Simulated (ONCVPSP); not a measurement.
# Eu (Z = 63): ONCV pseudisation with LDA (Perdew-Zunger), scalar-relativistic reference atom.

ONCVPSP 4.0.1 was run on this input:

```
# ATOM AND REFERENCE CONFIGURATION
# atsym  z   nc   nv     iexc    psfile
  Eu 63.00    9    4        3      upf
#
#   n    l    f
    1    0    2.00
    2    0    2.00
    2    1    6.00
    3    0    2.00
    3    1    6.00
    3    2   10.00
    4    0    2.00
    4    1    6.00
    4    2   10.00
    4    3    7.00
    5    0    2.00
    5    1    6.00
    6    0    1.00
#
# PSEUDOPOTENTIAL AND OPTIMIZATION
# lmax
    3
#
#   l,   rc,      ep,       ncon, nbas, qcut
    0    2.55    0.00    3    6    5.90
    1    2.30    0.00    4    7    5.30
    2    2.45    0.11    4    7    4.30
    3    1.25    0.00    4    9   15.80
#
# LOCAL POTENTIAL
# lloc, lpopt,  rc(5),   dvloc0
    4    5    0.80    6.00
#
# VANDERBILT-KLEINMAN-BYLANDER PROJECTORs
# l, nproj, debl
    0    2    1.20
    1    3    3.30
    2    2    1.30
    3    1    2.10
#
# MODEL CORE CHARGE
# icmod, fcfact, rcfact
    0    0.00    0.00
#
# LOG DERIVATIVE ANALYSIS
# epsh1, epsh2, depsh
   -3.00    5.00    0.02
#
# OUTPUT GRID
# rlmax, drl
    6.00    0.01
#
# TEST CONFIGURATIONS
# ncnf
    4
# nvcnf
#   n    l    f
    4
    4    3    7.00
    5    0    2.00
    5    1    6.00
    6    0    2.00
#
    4
    4    3    7.00
    5    0    2.00
    5    1    6.00
    6    0    0.00
#
    4
    4    3    6.00
    5    0    2.00
    5    1    6.00
    6    0    0.00
#
    5
    4    3    6.00
    5    0    2.00
    5    1    6.00
    6    0    1.00
    5    2    1.00
#
```

Command:

```bash
oncvpsp.x < Eu.dat > Eu.out
```

Output (shortened: citation, most of the input echo, consistency checks and plot data are left out):

```
[... start of the log left out ...]
   3   2       -0.271032       -0.268238     42.99

   4   3       -0.337397       -0.332573    247.34

 Testing for highly-localized positive-energy ghosts
       l    <radius>/rc     E Basis Diag.   E Cutoff

       1        0.187543        4.032332     57.04  WARNING - GHOST(+)

       2        0.835102        5.807851     42.99  WARNING - GHOST(+)

Test configuration 0

   n   l     f        eae           eps        diff
   1   0  2.0000-1776.14748423
   2   0  2.0000 -291.89813222
   2   1  6.0000 -260.20823828
   3   0  2.0000  -64.39187230
   3   1  6.0000  -54.52998633
   3   2 10.0000  -41.31667690
   4   0  2.0000  -12.94797136
   4   1  6.0000   -9.70206470
   4   2 10.0000   -5.17989565
   4   3  7.0000   -0.33740874   -0.33739747    1.13D-05
   5   0  2.0000   -1.87856976   -1.87856911    6.54D-07
   5   1  6.0000   -1.10900977   -1.10901058   -8.13D-07
   6   0  1.0000   -0.32311345   -0.32311210    1.35D-06

    Total energies and differences
      AE_ref= -1.08364543D+04  AE_tst= -1.08364543D+04  dif=  0.00D+00
      PS_ref= -9.46705758D+01  PS_tst= -9.46705758D+01  dif=  3.55D-13
      PSP excitation error= -3.55D-13

Test configuration 1

sratom123: lschfb convergence ERROR n,l,iter=   4   3   4
```

The run stopped because the all-electron bound-state solver failed for one shell.

The run took about 2.5 s on one core of a shared server CPU.
